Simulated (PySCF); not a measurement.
Gas-phase reaction: 4 C2F5 + 2 C4H8 (1-butene) = 5 CH2FCF3 + 3 C2H2 (acetylene)

Energies from PySCF, thermal terms from the rigid-rotor harmonic-oscillator model, ideal gas at 1 bar. † marks an energy on the PBE0/def2-TZVP geometry and frequencies; other levels use their own. MP2 freezes the core. Open shells (unrestricted): C2F5 (multiplicity 2); the rest are closed-shell singlets. B3LYP is the form with VWN-RPA correlation. C2F5: computed as isolated molecules; such fragments, hydroxides, amides, oligomers or adducts are transient or little studied in the gas. MP2 isn't extrapolated to the basis-set limit.

```tsv
level	ΔH°(298 K), kJ
B3LYP/def2-TZVP†	-213
BLYP/def2-TZVP†	?
HF/def2-TZVP†	-114
MP2/def2-TZVPP†	-288
PBE/def2-SVP	?
PBE0/def2-SVP†	?
LDA/def2-TZVP†	?
ωB97M-V/def2-TZVP†	-226
```

**Question.** What belongs in the gaps?

**Answer.** 
- BLYP/def2-TZVP†, ΔH°(298 K), kJ: -231
- PBE/def2-SVP, ΔH°(298 K), kJ: -58
- PBE0/def2-SVP†, ΔH°(298 K), kJ: -57
- LDA/def2-TZVP†, ΔH°(298 K), kJ: -81
